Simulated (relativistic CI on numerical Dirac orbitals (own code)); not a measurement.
**Sensitivity of the levels of Cf⁷³⁺ to α and to the nuclear radius**

Method of calculation: Dirac-Coulomb-Breit CI, orbitals from a KLI potential per configuration, derivatives by finite differences, unscaled Slater integrals, QED left out (own radial code, finite nucleus).

Configuration list (outside the closed core [Ne]): 3s2.3p6.3d7, 3s2.3p5.3d8, 3s2.3p4.3d9, 3s.3p6.3d8, 3p6.3d9, 3s.3p5.3d9, 3s2.3p6.3d6.4s, 3s2.3p6.3d6.4p. Levels of other configurations are missing.

With x = (α/α₀)² − 1 an excitation energy changes as ω = ω₀ + qx; K = 2q/ω₀ is the relative enhancement. Terms are leading LS components, so labels can repeat. The field-shift factor is F = δν/δ⟨r²⟩ for the transition from the lowest level.

Lowest level 3s2.3p6.3d7 4F_9/2.

| Level | ω₀ (cm⁻¹) | q (cm⁻¹) | F (GHz/fm²) |
| --- | --- | --- | --- |
| 3s2.3p6.3d7 2P_3/2 | 159163 | 26630 | 0.348 |
| 3s2.3p6.3d7 2D_5/2 | 255132 | 38660 | 6.51 |
| 3s2.3p6.3d7 4F_7/2 | 2071786 | 2.193e+06 | 226 |
| 3s2.3p6.3d7 4F_9/2 | 2134934 | 2.169e+06 | 226 |
| 3s2.3p6.3d7 4P_3/2 | 2195525 | 2.21e+06 | 228 |
| 3s2.3p6.3d7 4P_5/2 | 2224408 | 2.209e+06 | 228 |
| 3s2.3p6.3d7 2H_11/2 | 2227255 | 2.155e+06 | 228 |
| 3s2.3p6.3d7 2P_1/2 | 2230273 | 2.203e+06 | 225 |
| 3s2.3p6.3d7 2F_7/2 | 2330654 | 2.19e+06 | 229 |
| 3s2.3p6.3d7 2F_5/2 | 2373102 | 2.192e+06 | 230 |
| 3s2.3p6.3d7 2D_3/2 | 2602309 | 2.218e+06 | 237 |
| 3s2.3p6.3d7 4F_5/2 | 4218778 | 4.382e+06 | 452 |
| 3s2.3p6.3d7 4P_3/2 | 4276107 | 4.394e+06 | 451 |

At this charge energies of transitions that change n are usually good to better than 1 %, and those within a shell (Δn = 0) to a few per cent.

Which transition from the lowest level has the largest |K|?

3s2.3p6.3d7 4F_7/2 at 2071786 cm⁻¹, K = 2.12.
